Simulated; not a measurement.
Pa64+, configuration [Ar] 3d9. All-electron calculation, Dirac Kohn-Sham, PBE, spin-unpolarised, spherical densities, finite nucleus; open shells fill j = l - 1/2 first; Fermi nuclear charge, rms radius 5.6995 fm. Program: a radial shooting solver on a logarithmic mesh with Libxc functionals.

Unscreened Slater integrals over Kohn-Sham orbitals (eV). Large and small components are both included.

F0(3d5/2,3d5/2): 180.28
F2(3d5/2,3d5/2): 93.030
F4(3d5/2,3d5/2): 60.138
F0(3d5/2,3d3/2): 183.50
F2(3d5/2,3d3/2): 93.971
G2(3d5/2,3d3/2): 91.157
G4(3d5/2,3d3/2): 58.884
F0(3d5/2,3p3/2): 167.17
F2(3d5/2,3p3/2): 79.702
G1(3d5/2,3p3/2): 83.430
G3(3d5/2,3p3/2): 56.125
F0(3d5/2,3p1/2): 178.01
G3(3d5/2,3p1/2): 63.991
F0(3d3/2,3d3/2): 186.99
F2(3d3/2,3d3/2): 95.218
F0(3d3/2,3p3/2): 169.70
F2(3d3/2,3p3/2): 79.267
G1(3d3/2,3p3/2): 80.938
G3(3d3/2,3p3/2): 54.419
F0(3d3/2,3p1/2): 181.15
G1(3d3/2,3p1/2): 99.426
F0(3p3/2,3p3/2): 159.69
F2(3p3/2,3p3/2): 79.089
F0(3p3/2,3p1/2): 168.40
G2(3p3/2,3p1/2): 78.202
F0(3p1/2,3p1/2): 179.48

Time and hardware: the calculation behind this took 0.07 s of wall time on one thread (processor not recorded).
